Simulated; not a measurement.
## Interaction energy ladder

The pair of AsH₃ (SMILES [AsH3], atoms 1–4) and OCS (SMILES O=C=S, atoms 5–7), both closed shells, in one local arrangement (a lower one may exist), relaxed at PBE0-D4/def2-TZVP:

As1  (0.348, 0.374, -1.291)
H2  (0.030, -1.061, -1.684)
H3  (-1.102, 0.801, -1.456)
H4  (0.686, 0.755, -2.725)
O5  (1.092, 0.316, 2.739)
C6  (0.127, -0.225, 2.421)
S7  (-1.181, -0.960, 1.996)
(Å)

Program: an electronic-structure code. Basis: def2-TZVPPD, with def2-QZVPPD for the basis limit. Cores are frozen in the correlated methods. Filled d shells of the heavier atoms are correlated. The def2 sets are not built for correlating such inner shells, so the correlated values are less sure here. B3LYP uses VWN-RPA correlation. Extrapolation: Hartree–Fock as exp(−7.88 √X), correlation as X^−2.97. Interaction energies count from these two fragments, frozen as in the pair, with the counterpoise correction; negative means bound.

Task: What is the interaction energy by CCSD(T) at an estimated basis limit (MP2 extrapolated from triple and quadruple zeta, plus CCSD(T) − MP2 in triple zeta)? (An estimate is asked for; the value comes from the calculation.)

Result: By the calculation: -1.32 kcal/mol. Hartree–Fock alone gives 0.90 kcal/mol at the basis limit, so without correlation the pair would not bind at this distance. It counts from the two fragments frozen as in the pair.

The same quantity by other methods in triple zeta, and each one's difference from that estimate:
```tsv
method	E_int (kcal/mol)	difference
PBE-D4	-1.54	-0.22
revPBE-D4	-1.35	-0.03
BLYP-D4	-1.37	-0.05
r2SCAN-D4	-1.08	0.24
B97M-V	-1.13	0.19
PBE0-D4	-1.42	-0.10
B3LYP-D4	-1.43	-0.11
HSE06-D4	-1.42	-0.10
wB97X-V	-1.21	0.11
wB97M-V	-1.24	0.08
B2PLYP	-0.18	1.14
HF	0.91	2.23
MP2	-1.33	-0.01
CCSD	-0.62	0.70
CCSD(T)	-0.93	0.39
```
Differences are method less estimate.

Task: Which atoms make the shortest contact between the fragments?

Result: As1 and C6, 3.77 Å apart.

Basis-set superposition shift (counterpoise-corrected less uncorrected): CCSD(T) 0.49; MP2 0.50; HF 0.12; PBE0-D4 0.12; wB97M-V 0.15 kcal/mol.

The T1 diagnostic stays at or below 0.020.

For scale, one of the runs: CCSD(T)/def2-TZVPPD, 233 basis functions, launched by `dft run in.yaml --threads 4 --pin off --events-out ev --progress --plain --max-ram 9574MiB`. The run took 37 s on 4 CPU threads of an Intel Xeon 6975P-C (shared host), with 4.3 GiB of host memory at its peak.
